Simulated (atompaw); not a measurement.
## Logarithmic derivatives: berkelium, PAW (atompaw)

```
Element                 : berkelium (Bk)
Generator               : atompaw 4.2.0.5
Type                    : PAW
Functional              : LDA (PW92)
Relativity              : scalar-relativistic
Frozen core             : [Xe] 4f14 5d10
Valence charge          : 19
Reference configuration : 5f9 6s2 6p6 6d0 7s1.5 7p0 (charge +0.5)
Partial waves           : 6s (bound): rc 2.30 bohr; 7s (bound): rc 3.00 bohr; 6p (bound): rc 3.00 bohr; 7p (bound, empty): rc 3.00 bohr; 6d (bound, empty): rc 3.00 bohr; 6d channel at 1.8 Ry: rc 3.00 bohr; 5f (bound): rc 1.00 bohr; 5f channel at 0.3 Ry: rc 1.00 bohr
Local potential         : bessel scheme, radius 2.50 bohr
Core correction         : smooth core density matched at 2.70 bohr
Augmentation charge     : gaussian compensation charge, radius 2.45 bohr; PAW radius 3.00 bohr; waves and projectors: custom polynom vanderbiltortho
```

The phase is arctan(r·u′/u) with u = r·R(r), unwrapped; energies in Ry, scanned from -6 to 5 Ry. A pole is an energy at which the radial function vanishes at the test radius. The pseudo phase is shifted by a multiple of π to meet the all-electron one at the reference energy, and phase errors are pseudo minus all-electron; the curves can meet again beyond the range given. Levels narrower than the energy grid can be missing from the lists of poles.

Question: For each channel, where are the poles, and over which energies does the pseudopotential scatter like the atom?

Answer:

```json
{"channel": "s", "radius (bohr)": "3.01", "reference energy (Ry)": "-0.50", "poles, all-electron": "-4.22, 1.83", "poles, pseudo": "-4.22, 1.75", "unbroken range about the reference energy with phases within 0.05 rad": "below 3.3", "phase error 1 Ry above the reference energy (rad)": "-0.004"}
{"channel": "p", "radius (bohr)": "3.01", "reference energy (Ry)": "-0.22", "poles, all-electron": "-1.82, 3.67", "poles, pseudo": "-1.82, 3.66", "unbroken range about the reference energy with phases within 0.05 rad": "the whole range", "phase error 1 Ry above the reference energy (rad)": "+0.001"}
{"channel": "d", "radius (bohr)": "3.01", "reference energy (Ry)": "-0.28", "poles, all-electron": "0.66", "poles, pseudo": "0.66", "unbroken range about the reference energy with phases within 0.05 rad": "the whole range", "phase error 1 Ry above the reference energy (rad)": "+0.000"}
{"channel": "f", "radius (bohr)": "3.01", "reference energy (Ry)": "-0.51", "poles, all-electron": "-0.44, 3.61", "poles, pseudo": "-0.44, 3.67", "unbroken range about the reference energy with phases within 0.05 rad": "the whole range", "phase error 1 Ry above the reference energy (rad)": "+0.000"}
```

Phases in the p channel:

```csv
E (Ry),all-electron,pseudo
-6.00,1.423,1.423
-5.76,1.419,1.419
-5.52,1.415,1.415
-5.28,1.410,1.410
-5.04,1.405,1.405
-4.80,1.400,1.400
-4.56,1.393,1.394
-4.32,1.386,1.387
-4.08,1.378,1.378
-3.84,1.369,1.369
-3.60,1.357,1.357
-3.36,1.343,1.343
-3.12,1.323,1.323
-2.88,1.295,1.295
-2.64,1.247,1.247
-2.40,1.132,1.132
-2.16,0.367,0.368
-1.92,-1.461,-1.461
-1.68,-1.655,-1.655
-1.44,-1.727,-1.727
-1.20,-1.773,-1.773
-0.96,-1.813,-1.813
-0.72,-1.855,-1.855
-0.48,-1.904,-1.904
-0.24,-1.968,-1.968
0.00,-2.057,-2.057
0.24,-2.196,-2.196
0.48,-2.437,-2.437
0.72,-2.873,-2.872
0.96,-3.485,-3.483
1.20,-3.960,-3.958
1.44,-4.224,-4.223
1.68,-4.374,-4.373
1.92,-4.468,-4.467
2.16,-4.532,-4.531
2.40,-4.578,-4.578
2.64,-4.614,-4.614
2.88,-4.643,-4.643
3.12,-4.667,-4.668
3.36,-4.688,-4.689
3.60,-4.707,-4.708
3.84,-4.724,-4.725
4.08,-4.740,-4.742
4.32,-4.756,-4.758
4.56,-4.772,-4.775
4.80,-4.789,-4.793
```

Run time: the atompaw run behind this took 14 s of wall time on one thread (processor not recorded).
